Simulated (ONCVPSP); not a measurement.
**einsteinium: one change to an ONCV potential, before and after**

- Element: einsteinium (Es)
- Generator: ONCVPSP 4.0.1
- Type: optimised norm-conserving Vanderbilt (ONCV)
- Functional: PBE
- Relativity: scalar-relativistic
- Frozen core: [Xe] 4f14 5d10
- Valence charge: 21
- Reference configuration: 5f11 6s2 6p6 7s1.5 7p0.5
- Partial waves: 6s+7s: rc 2.20 bohr, ncon 4, nbas 8, qcut 6.6 1/bohr, 2 projectors; 6p+7p: rc 2.60 bohr, ncon 4, nbas 8, qcut 5.6 1/bohr, 2 projectors; d scattering state at 0.07 Ha: rc 2.35 bohr, ncon 5, nbas 10, qcut 4.2 1/bohr, 3 projectors, debl 0.5 Ha; 5f: rc 1.00 bohr, ncon 3, nbas 7, qcut 11.9 1/bohr, local
- Local potential: the f channel
- Core correction: none

In the d channel the program set the typed energies aside and used 0.050, 0.550, 1.050 Ha.

Change: f: qcut 15.4.

Cutoffs: the cutoffs (Ha) at which the residual kinetic energy of the hardest occupied pseudo-wave falls to 1 and 0.1 mHa per electron; they do not see the model core or the augmentation charge, which bear on the density cutoff. Errors are all-electron minus pseudo energies relative to the spin-unpolarised reference configuration.

How do hardness, ghosts and transferability respond?

The potential gets neither clearly harder nor softer (73 Ha and 219 Ha → 87 Ha and 100 Ha); both files keep a bound ghost (p, s); the lowest positive-energy flag moves from d at 79.6 eV to d at 46.4 eV; the errors of the 4 common tests hardly move; the range in which the d phases agree widens (upper end 2.8 → at the end of the scan).

| quantity | base | changed |
| --- | --- | --- |
| cutoff, loose | 73 Ha | 87 Ha |
| cutoff, tight | 219 Ha | 100 Ha |
| loose cutoff by channel | s 13 Ha, p 6.3 Ha, f 73 Ha | s 13 Ha, p 6.3 Ha, f 87 Ha |
| bound ghosts | s, p | s, p |
| GHOST(+) flags under 300 eV | d at 79.6 eV | d at 46.4 eV |
| error for 5f11 6s2 6p6 7s2 7p0, meV [ΔE -1.62 eV] | +1.4 | +1.4 |
| error for 5f11 6s2 6p6 7s1 7p0, meV [ΔE 5.05 eV] | -3.6 | -3.6 |
| error for 5f11 6s2 6p6 7s0 7p0, meV [ΔE 17.53 eV] | -11 | -11 |
| error for 5f11 6s2 6p6 6d0.5 7s1.5 7p0, meV [ΔE 0.07 eV] | -1.5 | -1.4 |
| s: phases at 2.23 bohr within 0.05 rad from the reference energy up to (Ha; the scan ends near 5) | to the end of the scan | 4.6 |
| p: phases at 2.64 bohr within 0.05 rad from the reference energy up to (Ha; the scan ends near 5) | n/a | 4.0 |
| d: phases at 2.38 bohr within 0.05 rad from the reference energy up to (Ha; the scan ends near 5) | 2.8 | to the end of the scan |
| f: phases at 1.01 bohr within 0.05 rad from the reference energy up to (Ha; the scan ends near 5) | to the end of the scan | to the end of the scan |

 A true bound ghost makes a file unfit for plane-wave use even where its test errors are small: the radial tests pick states by their node count and pass the ghost by.

Cost: of two timed runs behind this, the shorter needed 6.5 s of wall time and the longer 6.8 s, on one thread (processor not recorded).
